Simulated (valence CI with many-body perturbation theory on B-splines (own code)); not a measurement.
**Db65+ in three bases**

Calculated by configuration interaction combined with many-body perturbation theory (CI+MBPT): four valence electrons over a frozen Dirac-Fock core [Kr], radial functions for each j: 7 s, 7 p, 8 d, 6 f, 4 g, 1 h, with the one-electron correlation potential Σ1 (screened to all orders), the two-electron term Σ2, the three-electron term Σ3, Breit, model QED; selected single and double excitations, second order for the rest, scaled by the run's own slope (own B-spline code, finite nucleus).

No measured spectrum was set against this ion. As an estimate, large intervals hold to a few tenths of a per cent, small ones and those within an open d or f shell to about a per cent. The list stops below the first excitations out of the core. Only levels of the ground parity were solved; by the run's estimate the other parity begins above the list, which can be wrong where configurations are misplaced.

The reference run has the lowest level (4d3/2^4) J=0 and an ionisation energy of 4621.28 eV. Its largest variational space holds 15178 state functions.

Levels are named by their leading jj configuration (3d3/2^4 stands for four electrons in 3d with j = 3/2), which in mixed levels can hold well under half, so a name can repeat and another be missing.

Changed runs:
A. basis 6 s, 6 p, 5 d, 5 f, 1 g
B. basis 5 s, 5 p, 4 d, 4 f

Excitation energies of the reference run in cm⁻¹, and shifts in cm⁻¹:

| Level | Reference | A | B |
| --- | --- | --- | --- |
| (4d3/2^3 4d5/2) J=1 | 876006 | -266 | -556 |
| (4d3/2^3 4d5/2) J=4 | 940918 | -26 | +239 |
| (4d3/2^3 4d5/2) J=2 | 961252 | -78 | +481 |
| (4d3/2^3 4d5/2) J=3 | 975571 | -57 | +535 |
| (4d3/2^2 4d5/2^2) J=2 | 1793520 | -361 | -542 |
| (4d3/2^2 4d5/2^2) J=0 | 1798100 | -327 | -760 |
| (4d3/2^2 4d5/2^2) J=4 | 1816360 | -262 | -330 |
| (4d3/2^2 4d5/2^2) J=3 | 1824380 | -312 | -287 |
| Ionisation energy (eV) | 4621.28 | -0.07 | -0.16 |

Run times: 3 timed runs behind this needed 26 to 37 s of wall time each, on one thread of Arm Neoverse V2. The hosts were shared, so the times are rough.
